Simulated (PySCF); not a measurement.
Order these species by their calculated properties.

All species are isolated and taken at one optimised geometry, non-relativistic unless stated; the electronic structure was computed with PySCF and density fitting.

The conformers computed, where there is a choice (atom-mapped SMILES and torsion angles):
- `[CH2:1]=[CH:2][N:3]([CH3:4])[NH:5][CH2:6][CH:7]([CH3:8])[CH3:9]`: C1–C2–N3–C4 -160°, C2–N3–N5–C6 92°, N3–N5–C6–C7 179°, N5–C6–C7–C8 -60°
- `[CH2:1]=[CH:2][C:3]1=[CH:4][C:5]([CH3:6])=[C:7]([SiH3:8])[P@@H:9]1=[O:10]`: C1–C2–C3–C4 -173°
- `[CH3:1][O:2][C:3](=[O:4])[c:5]1[o:6][c:7]([O:8][CH3:9])[cH:10][p:11]1`: C1–O2–C3–O4 0°, O2–C3–C5–O6 179°, O6–C7–O8–C9 0°
- `[H]/[N:1]=[C:2](\[CH2:3][SiH3:4])[CH2:5][CH2:6][S:7][SiH3:8]`: N1–C2–C3–Si4 -90°, N1–C2–C5–C6 3°, C2–C5–C6–S7 179°, C5–C6–S7–Si8 167°
- `[CH3:1][C@H:2]([CH2:3][C:4](=[O:5])[O-:6])[O:7][CH:8]=[O:9]`: C1–C2–C3–C4 -166°, C2–C3–C4–O5 20°, C1–C2–O7–C8 -160°, C2–O7–C8–O9 51°

The conformers of `C[C@H]1CCCN(C)N1C` and `CS[Si@@H]1NCC[Si@@H]1C` aren't listed.

Question: Rank by HOMO energy, highest first (PBE0/pcSseg-1 at GFN2-xTB geometries).
A. `C=CN(C)NCC(C)C`
B. `CS[Si@@H]1NCC[Si@@H]1C`
C. `C[C@@H]1N(C)N(C)CCC1`
D. `Cc1nncc(C#N)c1C`

Answer: A (-5.60 eV), C (-5.77 eV), B (-6.46 eV), D (-7.10 eV).

Question: Give the two extremes of that set in hartree.

Answer: `Cc1nncc(C#N)c1C`: -0.261 Eh; `C=CN(C)NCC(C)C`: -0.206 Eh.

Question: Rank by dipole moment, highest first (PBE0/pcSseg-1 at GFN2-xTB geometries).
A. `COC(=O)c1oc(OC)cp1`
B. `C1=CCC=C1C`
C. `C=CC1=CC(C)=C([SiH3])[P@@H]1=O`
D. `Cc1ccc2n[nH]nc2c1`

Answer: C (4.52 D), A (1.15 D), D (0.61 D), B (0.17 D).

Question: By how much do the two ends of that ranking differ?

Answer: By 4.35 D, between `C=CC1=CC(C)=C([SiH3])[P@@H]1=O` and `CC1=CCC=C1`.

Question: Rank by smallest rotational constant, highest first (GFN2-xTB).
A. `[H]/N=C(\C[SiH3])CCS[SiH3]`
B. `CC1=CCC=C1`
C. `CN1N=C2C=CC=CC2=N1`
D. `C[C@H](CC(=O)[O-])OC=O`

Answer: B (2.411 GHz), D (1.062 GHz), C (0.847 GHz), A (0.361 GHz).

Question: Rank by HOMO–LUMO gap, lowest first (PBE0/pcSseg-1 at GFN2-xTB geometries).
A. `CS[Si@@H]1NCC[Si@@H]1C`
B. `COC(=O)c1oc(OC)cp1`
C. `CC1=CCC=C1`
D. `C(C1[P@H](C([SiH3])=C(C)C=1)=O)=C`

Answer: D (4.25 eV), B (4.72 eV), C (5.91 eV), A (6.41 eV).

Run times: 11 timed runs behind this (PBE0/pcSseg-1 NMR shielding; inputs of 14 to 25 atoms) took 12 s to 2.9 min of wall time each (median 57 s), on one thread of various Arm Neoverse and Intel Xeon processors (where recorded). Some hosts were shared with other jobs.
